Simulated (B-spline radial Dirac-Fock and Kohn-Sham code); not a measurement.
## X-ray scattering factor of Gd⁴²⁺

System: Gd⁴²⁺, 1s2 2s2 2p6 3s2 3p6 3d4.

Calculated with a radial atomic solver, using relativistic Hartree-Fock (Dirac-Fock) wave functions, averaged over the configuration. f₀ is the Fourier transform of the spherical electron density, S the Waller-Hartree incoherent function, and s = sin θ/λ. The electron scattering factor follows from the Mott-Bethe formula f_e = 0.023934 Å⁻¹·(Z − f₀)/s².

| s (Å⁻¹) | f₀ | S | f_e (Å) |
| --- | --- | --- | --- |
| 0 | 22.000 | 0.000 | – |
| 0.04 | 21.991 | 0.008 | 628.398 |
| 0.05 | 21.986 | 0.013 | 402.221 |
| 0.06 | 21.980 | 0.019 | 279.360 |
| 0.08 | 21.965 | 0.033 | 157.197 |
| 0.1 | 21.946 | 0.052 | 100.653 |
| 0.13 | 21.908 | 0.087 | 59.611 |
| 0.17 | 21.843 | 0.149 | 34.913 |
| 0.22 | 21.739 | 0.248 | 20.898 |
| 0.28 | 21.579 | 0.398 | 12.950 |
| 0.36 | 21.310 | 0.650 | 7.884 |
| 0.46 | 20.890 | 1.041 | 4.876 |
| 0.59 | 20.218 | 1.659 | 3.010 |
| 0.75 | 19.224 | 2.555 | 1.905 |
| 0.96 | 17.720 | 3.874 | 1.202 |
| 1.23 | 15.618 | 5.655 | 0.765 |
| 1.58 | 12.940 | 7.853 | 0.490 |
| 2.02 | 10.100 | 10.195 | 0.316 |
| 2.59 | 7.609 | 12.485 | 0.201 |
| 3.31 | 5.938 | 14.514 | 0.127 |
| 4.24 | 4.784 | 16.357 | 0.079 |
| 5.43 | 3.604 | 18.013 | 0.049 |
| 6.95 | 2.414 | 19.332 | 0.031 |

f₀ starts at the number of electrons, 22, and has fallen to half at s ≈ 1.88 Å⁻¹. The sum of ⟨r²⟩ over the electrons is 0.7388 bohr². For an ion f_e diverges as s goes to zero, because of the net charge.
